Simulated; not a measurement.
Results of a calculation; reference values are marked as such.
Question: These are the eigenvalues of the occupied orbitals of an atom or ion with whole-number occupations (eV). Code: a radial shooting solver on a logarithmic mesh with Libxc functionals. Model: Dirac Kohn-Sham, PBE, spin-unpolarised, spherical densities, point nucleus.

orbital  eigenvalue
1s1/2     -122106.5
2s1/2     -22991.71
2p1/2     -22177.47
2p3/2     -17912.39
3s1/2     -5844.816
3p1/2     -5476.276
3p3/2     -4487.845
3d3/2     -3912.412
3d5/2     -3714.478
4s1/2     -1509.197
4p1/2     -1342.375
4p3/2     -1081.882
4d3/2     -818.7288
4d5/2     -771.1941
4f5/2     -425.0033
4f7/2     -412.3849
5s1/2     -339.2532
5p1/2     -273.5516
5p3/2     -210.3387
5d3/2     -114.6279
5d5/2     -105.2405
6s1/2      -52.3980
6p1/2      -33.5448
6p3/2      -23.6701
7s1/2       -6.4602
5f5/2       -6.0318
5f7/2       -5.0126
7d3/2       -0.7315
7d5/2       -0.7053

Which element is it, and in what charge state? The configuration may be excited. Open shells, if any, are shared by 2j + 1.

Answer: Z = 94, plutonium, charge 0: Pu in [Rn] 5f6 7s1 7d1. The list shows which subshells hold electrons but not how many an open one holds; the 1s level, -4487.3 hartree, gives Z - s = 94.7 by -(Z - s)^2/2, which with screening and relativity narrows Z to a few neighbours, and the depths of the outer levels then fix element, charge and occupations together.

The calculation behind this took 0.27 s of wall time on one thread (processor not recorded).
